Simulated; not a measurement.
The numbers below are computed, except where a source is named.
All-electron atom: the bromine ion Br3+ in [Ar] 3d10 4s2 4p1 4f1 (not the ground configuration). Code: a radial shooting solver on a logarithmic mesh with Libxc functionals. Model: Dirac Kohn-Sham, BLYP, spin-unpolarised, spherical densities, point nucleus; open shells are shared between the two j in proportion to 2j + 1.

Normalised radial functions P(r) = r R(r) (large component), r in bohr:

```
   r/bohr * 3d5/2, o 4p3/2 (the largest magnitude, 1.3, reaches the edge; | marks zero, & curves that meet)
 0.005305                             &
 0.007075                             &
 0.009437                             &
  0.01259                             &
  0.01692                             *o
  0.02257                             *o
   0.0301                             * o
  0.04015                             |* o
  0.05355                             |*  o
    0.072                             | *  o
  0.09603                             |    *o
   0.1281                             |    o  *
   0.1708                             | o          *
   0.2278                           o |                  *
   0.3063                      o      |                       *
   0.4086                    o        |                          *
   0.5449                       o     |                         *
   0.7268                             |o                  *
   0.9694                             |         o  *
    1.293                             |      *         o
    1.738                             |  *             o
    2.318                             |*          o
    3.092                             *    o
    4.124                             *o
    5.501                             &
    7.396                             &
    9.864                             &
    13.16                             &
```

3d5/2: eigenvalue -112.28 eV, 0 radial nodes, <r> = 0.587 bohr, 90 % of the charge inside 0.966 bohr. 4p3/2: eigenvalue -44.690 eV, 2 radial nodes at r = 0.202, 0.699 bohr, <r> = 1.72 bohr, 90 % of the charge inside 2.53 bohr.

Run time: the calculation behind this needed 0.16 s on one thread (processor not recorded).
